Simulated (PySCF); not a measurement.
**Finite-field polarisability of F⁺ (fluorine, charge +1)**

[He] 2s2 2p4, high-spin 3P determinant. Calculation: PySCF 2.14, in aug-cc-pVTZ with one added diffuse shell each of s, p, d, f type (6s5p4d3f, 62 functions); no relativity, point nucleus. Frozen: 1s2. Energy changes in a uniform field (μhartree):

```
axis  F (au)        HF       MP2      CCSD   CCSD(T)
   x   0.011  -109.129  -111.518  -111.424  -111.761
   x   0.022  -436.578  -446.150  -445.776  -447.127
   y   0.011   -95.622  -100.265  -100.845  -101.345
   y   0.022  -382.649  -401.259  -403.583  -405.590
```

By symmetry the remaining axis equals x.

**Question.** Derive α along x at CCSD(T) from the two fields.

**Answer.** With ΔE = −αF²/2 − γF⁴/24, α = −(16 ΔE(F) − ΔE(2F))/(6F²) = 1.847 bohr³.

**Question.** And the mean polarisability at each level?

**Answer.** The components xx, yy, zz at CCSD(T) are 1.847, 1.675, 1.847, the third axis being equal by symmetry to one of the two computed. Means: HF 1.729, MP2 1.781, CCSD 1.783, CCSD(T) 1.790 bohr³.
